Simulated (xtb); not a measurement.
Calculation: GFN2-xTB in xtb 6.7.1.

```
xtb start.xyz --ohess tight --gfn 2 --chrg 0 --uhf 0 --iterations 400

# start.xyz
4

Ga     0.088941     0.006578     0.301579
H      1.488455    -0.140398    -0.115981
H     -0.916113    -1.237855    -0.090557
H     -0.661284     1.371674    -0.095041
```

Output:

```
[...]
   gradient norm :     0.0011318 Eh/α   predicted    -0.1793326E-04 ( -18.46%)
.............................. CYCLE    7 ..............................
 * total energy  :    -2.6813598 Eh     change       -0.2522070E-05 Eh
   gradient norm :     0.0004857 Eh/α   predicted    -0.3451143E-05 (  36.84%)
.............................. CYCLE    8 ..............................
 * total energy  :    -2.6813608 Eh     change       -0.9935337E-06 Eh
   gradient norm :     0.0001059 Eh/α   predicted    -0.8334696E-06 ( -16.11%)
   *** GEOMETRY OPTIMIZATION CONVERGED AFTER 8 ITERATIONS ***
  Final Singlepoint                |
           -------------------------------------------------

          ...................................................
          :                      SETUP                      :
          :.................................................:
          :  # basis functions                  13          :
          :  # atomic orbitals                  12          :
          :  # shells                            6          :
          :  # electrons                         6          :
          :  max. iterations                   400          :
          :  Hamiltonian                  GFN2-xTB          :
          :  restarted?                      false          :
          :  GBSA solvation                  false          :
          :  PC potential                    false          :
          :  electronic temp.          300.0000000     K    :
          :  accuracy                    1.0000000          :
          :  -> integral cutoff          0.2500000E+02      :
          :  -> integral neglect         0.1000000E-07      :
          :  -> SCF convergence          0.1000000E-05 Eh   :
          :  -> wf. convergence          0.1000000E-03 e    :
          :  Broyden damping             0.4000000          :
          :  net charge                          0          :
          :  unpaired electrons                  0          :
          ...................................................

 iter      E             dE          RMSdq      gap      omega  full diag
   1     -2.6927247 -0.269272E+01  0.382E-05    5.69       0.0  T
   2     -2.6927247 -0.386358E-13  0.256E-05    5.69    1955.4  T
   3     -2.6927247 -0.577316E-14  0.276E-06    5.69   18097.6  T

   *** convergence criteria satisfied after 3 iterations ***

         #    Occupation            Energy/Eh            Energy/eV
      -------------------------------------------------------------
         1        2.0000           -0.5794834             -15.7685
         2        2.0000           -0.4338810             -11.8065
         3        2.0000           -0.4338392             -11.8054 (HOMO)
         4                         -0.2248290              -6.1179 (LUMO)
         5                         -0.2113994              -5.7525
         6                         -0.1220356              -3.3208
         7                         -0.1218713              -3.3163
         8                         -0.0679900              -1.8501
       ...                                ...                  ...
        12                          1.0794707              29.3739
      -------------------------------------------------------------
                  HL-Gap            0.2090102 Eh            5.6875 eV
             Fermi-level           -0.3293341 Eh           -8.9616 eV


         :::::::::::::::::::::::::::::::::::::::::::::::::::::
         ::                     SUMMARY                     ::
         :::::::::::::::::::::::::::::::::::::::::::::::::::::
         :: total energy              -2.681360751527 Eh    ::
         :: gradient norm              0.000106124254 Eh/a0 ::
         :: HOMO-LUMO gap              5.687457969714 eV    ::
         ::.................................................::
         :: SCC energy                -2.692724654687 Eh    ::
         :: -> isotropic ES            0.014049469237 Eh    ::
         :: -> anisotropic ES          0.002751557627 Eh    ::
         :: -> anisotropic XC         -0.000273579437 Eh    ::
         :: -> dispersion             -0.000996139855 Eh    ::
         :: repulsion energy           0.011363903160 Eh    ::
         :: add. restraining           0.000000000000 Eh    ::
         :: total charge               0.000000000000 e     ::
         :::::::::::::::::::::::::::::::::::::::::::::::::::::

           -------------------------------------------------
          |                Numerical Hessian                |
           -------------------------------------------------
step length          :   0.00500
SCC accuracy         :   0.30000
Hessian scale factor :   1.00000
frozen atoms in %    :   0.00000    0
RMS gradient         :   0.00011
estimated CPU  time      0.00 min
estimated wall time      0.00 min

writing file <hessian>.

 projected vibrational frequencies (cm⁻¹)
eigval :       -0.00    -0.00    -0.00    -0.00     0.00     0.00
eigval :      489.94   679.23   679.99  1586.00  1676.61  1677.51
           -------------------------------------------------
          |                Property Printout                |
           -------------------------------------------------

    * Orbital Energies and Occupations

         #    Occupation            Energy/Eh            Energy/eV
      -------------------------------------------------------------
         1        2.0000           -0.5794834             -15.7685
         2        2.0000           -0.4338810             -11.8065
         3        2.0000           -0.4338392             -11.8054 (HOMO)
         4                         -0.2248290              -6.1179 (LUMO)
         5                         -0.2113994              -5.7525
         6                         -0.1220356              -3.3208
         7                         -0.1218713              -3.3163
         8                         -0.0679900              -1.8501
         9                         -0.0679882              -1.8501
        10                          0.4236034              11.5268
        11                          1.0782935              29.3419
        12                          1.0794707              29.3739
      -------------------------------------------------------------
                  HL-Gap            0.2090102 Eh            5.6875 eV
             Fermi-level           -0.3293341 Eh           -8.9616 eV

     #   Z          covCN         q      C6AA      α(0)
     1  31 Ga       2.703     0.233   212.832    32.716
     2   1 H        0.901    -0.078     4.845     3.444
     3   1 H        0.901    -0.078     4.847     3.445
     4   1 H        0.901    -0.077     4.844     3.443

 Mol. C6AA /au·bohr⁶  :        440.676279
 Mol. C8AA /au·bohr⁸  :      31244.977503
 Mol. α(0) /au        :         43.048127

Wiberg/Mayer (AO) data.
largest (>0.10) Wiberg bond orders for each atom

 ---------------------------------------------------------------------------
     #   Z sym  total        # sym  WBO       # sym  WBO       # sym  WBO
 ---------------------------------------------------------------------------
     1  31 Ga   2.411 --     3 H    0.804     2 H    0.804     4 H    0.804
     2   1 H    0.994 --     1 Ga   0.804
     3   1 H    0.994 --     1 Ga   0.804
     4   1 H    0.994 --     1 Ga   0.804
 ---------------------------------------------------------------------------

Topologies differ in total number of bonds
Writing topology from bond orders to xtbtopo.mol

molecular dipole:
                 x           y           z       tot (Debye)
 q only:        0.000       0.001      -0.000
   full:        0.000       0.001      -0.000       0.003
Molecule has the following symmetry elements: (C3) 3*(C2) (S3) 4*(sigma)
It seems to be the D3h point group
molecular quadrupole (traceless):
                xx          xy          yy          xz          yz          zz
 q only:       -0.509       0.001      -0.510       0.017       0.001       1.019
  q+dip:       -0.195      -0.002      -0.193       0.006       0.001       0.388
   full:       -2.295       0.002      -2.299       0.076       0.006       4.594

           -------------------------------------------------
          |                Geometry Summary                 |
           -------------------------------------------------

      molecular mass/u    :       72.7468883
   center of mass at/Å    :       -0.0000036       0.0003868      -0.0000668
  moments of inertia/u·Å² :        0.3706410E+01   0.3713852E+01   0.7420262E+01
rotational constants/cm⁻¹ :        0.4548238E+01   0.4539123E+01   0.2271838E+01

 * 3 selected distances

     #   Z          #   Z                                           value/Å
     1  31 Ga       2   1 H                                       1.5663978
     1  31 Ga       3   1 H                                       1.5663621 (min)
     1  31 Ga       4   1 H                                       1.5667520 (max)

 * 1 distinct bonds (by element types)

   Z      Z             #   av. dist./Å        max./Å        min./Å
   1 H   31 Ga          3     1.5665039     1.5667520     1.5663621

           -------------------------------------------------
          |               Frequency Printout                |
           -------------------------------------------------
 projected vibrational frequencies (cm⁻¹)
eigval :       -0.00    -0.00    -0.00    -0.00     0.00     0.00
eigval :      489.94   679.23   679.99  1586.00  1676.61  1677.51
 reduced masses (amu)
   1:  2.23   2:  5.97   3: 59.85   4: 57.51   5: 64.62   6: 13.44   7:  3.86   8:  2.61
   9:  2.61  10:  1.01  11:  2.26  12:  2.26
 IR intensities (km·mol⁻¹)
   1:  0.00   2:  0.00   3:  0.00   4:  0.00   5:  0.00   6:  0.00   7:353.00   8:423.75
   9:424.56  10:  0.08  11:701.79  12:702.17
 Raman intensities (Ä⁴*amu⁻¹)
   1:  0.00   2:  0.00   3:  0.00   4:  0.00   5:  0.00   6:  0.00   7:  0.00   8:  0.00
   9:  0.00  10:  0.00  11:  0.00  12:  0.00
 output can be read by thermo (or use thermo option).
 writing <g98.out> molden fake output.
 recommended (thermochemical) frequency scaling factor: 1.0
           -------------------------------------------------
          |             Thermodynamic Functions             |
           -------------------------------------------------

d3h symmetry found (for desy threshold:  0.10E+00) used in thermo

          ...................................................
          :                      SETUP                      :
          :.................................................:
          :  # frequencies                           6      :
          :  # imaginary freq.                       0      :
          :  linear?                             false      :
          :  only rotor calc.                    false      :
          :  symmetry                              d3h      :
          :  rotational number                       6      :
          :  scaling factor                  1.0000000      :
          :  rotor cutoff                   50.0000000 cm⁻¹ :
          :  imag. cutoff                  -20.0000000 cm⁻¹ :
          :.................................................:

    mode    ω/cm⁻¹     T·S(HO)/kcal·mol⁻¹    T·S(FR)/kcal·mol⁻¹   T·S(vib)
   ------------------------------------------------------------------------
   ------------------------------------------------------------------------

   temp. (K)  partition function   enthalpy   heat capacity  entropy
                                   cal/mol     cal/K/mol   cal/K/mol   J/K/mol
 298.15  VIB   1.19                  302.472      3.145      1.365
         ROT   129.                  888.752      2.981     12.634
         INT   154.                 1191.224      6.126     13.999
         TR   0.600E+27             1481.254      4.968     38.752
         TOT                        2672.4784    11.0939    52.7510   220.7102

       T/K    H(0)-H(T)+PV         H(T)/Eh          T*S/Eh         G(T)/Eh
   ------------------------------------------------------------------------
    298.15    0.425887E-02    0.197260E-01    0.250637E-01   -0.533772E-02
   ------------------------------------------------------------------------

         :::::::::::::::::::::::::::::::::::::::::::::::::::::
         ::                  THERMODYNAMIC                  ::
         :::::::::::::::::::::::::::::::::::::::::::::::::::::
         :: total free energy          -2.686698470734 Eh   ::
         ::.................................................::
         :: total energy               -2.681360751527 Eh   ::
         :: zero point energy           0.015467121078 Eh   ::
         :: G(RRHO) w/o ZPVE           -0.020804840286 Eh   ::
         :: G(RRHO) contrib.           -0.005337719207 Eh   ::
         :::::::::::::::::::::::::::::::::::::::::::::::::::::

optimized geometry written to: xtbopt.xyz

           -------------------------------------------------
          | TOTAL ENERGY               -2.681360751527 Eh   |
          | TOTAL ENTHALPY             -2.661634765009 Eh   |
          | TOTAL FREE ENERGY          -2.686698470734 Eh   |
          | GRADIENT NORM               0.000106120030 Eh/α |
          | HOMO-LUMO GAP               5.687457991525 eV   |
           -------------------------------------------------

------------------------------------------------------------------------
```

Cost: around 0.07 core-seconds (rough).
